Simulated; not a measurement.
Input file:

```yaml
crystal:
  periodic: [false, false, false]
  atoms:
    - { symbol: C, position_ang: [-1.029712, 0.732686, -0.733157] }
    - { symbol: As, position_ang: [0.54368, -0.418844, -0.52352] }
    - { symbol: C, position_ang: [0.877439, -0.627204, 1.293454] }
    - { symbol: H, position_ang: [-1.871412, 0.295336, -0.200046] }
    - { symbol: H, position_ang: [-1.26949, 0.829852, -1.791983] }
    - { symbol: H, position_ang: [-0.821973, 1.72308, -0.330867] }
    - { symbol: H, position_ang: [1.506904, 0.502824, -1.414348] }
    - { symbol: H, position_ang: [-0.201359, -1.684917, 0.145758] }
    - { symbol: H, position_ang: [1.344545, -1.571341, 1.534764] }
    - { symbol: H, position_ang: [1.004579, 0.167428, 2.022845] }
basis:
  gaussian: { orbitals: def2-mTZVP }
hamiltonian:
  xc: b3lyp
md:
  timestep: 0.5
  n_steps: 200
  ensemble: nve
  temperature: 100.0
  initial_velocities: maxwell_boltzmann
  seed: 11806
```

Launched with:

```bash
$ dft run input.yaml --threads 2 --pin off --max-ram 3072MiB --backend cpu --events-out ev --progress --plain --runs-dir out
```

Hardware: 2 threads of Intel(R) Xeon(R) Platinum 8259CL CPU @ 2.50GHz (Skylake/Cascade Lake), with other jobs on the host.

Q: Roughly how long does this run take, and how much memory?

A: 11 min, with a peak of 0.23 GiB, for 201 ionic steps.
